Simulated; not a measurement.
Consider the formal exchange of groups at a C–O bond: `COC1(O)BC1` + `CSBO` → `CSB(C)O` + `OC1(O)BC1`.

Computed with an electronic-structure code on PBE0-D4/def2-TZVP structures; ΔE is electronic, products minus reactants. CBS: MP2 limit from def2 TZ/QZ plus the TZ coupled-cluster correction, frozen cores. DFT in def2-TZVPP. B3LYP here is the variant with VWN-RPA as its local correlation; programs differ in this. Each species was taken in one conformer, which may not be the lowest.

```csv
level,ΔE (kJ/mol)
PBE-D4,-92.9
PBE0-D4,-95.0
B3LYP-D4,-88.4
ωB97M-V,-93.2
PBE0,-94.0
CCSD/def2-TZVPP,-90.5
CCSD(T)/def2-TZVPP,-90.4
MP2/CBS(def2),-98.8
```

(1) What does CCSD(T)/CBS give? (An estimate is asked.)

Largest T1 diagnostic among the species: 0.013.

## Answers

(1) The program gave: -93.7 kJ/mol. The listed levels differ from it by 0.8, -1.3, 5.3, 0.5, -0.3, 3.2, 3.3, -5.1 kJ/mol.

In def2-TZVPP, CCSD(T) changes the Hartree–Fock value by −8.3 kJ/mol (the triples alone add +0.1 kJ/mol) and MP2 changes it by −13.4 kJ/mol.

CCSD(T)/CBS has its own doubt, a few kJ/mol and more with outer-core shells, so smaller differences from it don't rank the levels.

Wall times of runs on species here (9 to 13 atoms): PBE-D4/def2-TZVPP single point (4 runs), 2.3 to 3.3 s each; CCSD(T)/def2-TZVPP single point (4 runs), 57 s to 6.8 min each. They ran on 2 to 4 threads of Arm Neoverse V1 or Arm Neoverse V2. The hosts were shared, so the times are rough. The program was a development build.
